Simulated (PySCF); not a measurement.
Protons, H atoms and electrons added to or taken from c1ccncc1. All species are isolated molecules in the gas phase. One relaxed conformer stands for each flexible species; it need not be the lowest. Strings in code marks are SMILES.

The vertical ionisation energy (Delta-SCF) from two functionals at the same geometries (PBE0-D4/def2-TZVP), both in PySCF: PBE-D3(BJ)/def2-TZVP and PBE0-D4/def2-TZVP. Delta-SCF ions had no search for a lower state. 

```json
[
 {"species": "proton added at C1 (`C1=CN=C[CH+]C1` (not the most basic site))", "PBE-D3(BJ)/def2-TZVP (eV)": "15.13"},
 {"species": "proton added at C2 (`C1=CN=CC[CH+]1` (not the most basic site))", "PBE-D3(BJ)/def2-TZVP (eV)": "15.19"},
 {"species": "proton added at C3 (`C1=CC[N+]C=C1` (not the most basic site))", "PBE-D3(BJ)/def2-TZVP (eV)": "15.18"},
 {"species": "proton added at N4 (`c1cc[nH+]cc1`)", "PBE-D3(BJ)/def2-TZVP (eV)": "15.59"}
]
```

Problem. What does PBE0-D4/def2-TZVP give for each?

Solution. 
- proton added at C1 (`C1=CN=C[CH+]C1` (not the most basic site)): 15.36
- proton added at C2 (`C1=CN=CC[CH+]1` (not the most basic site)): 15.41
- proton added at C3 (`C1=CC[N+]C=C1` (not the most basic site)): 15.37
- proton added at N4 (`c1cc[nH+]cc1`): 15.54
Over these rows, drawn at random from the members with no instability flagged (it was tested for open shells, ions and some series alone), PBE minus PBE0-D4: mean -0.15 eV, from -0.23 eV to +0.04 eV.
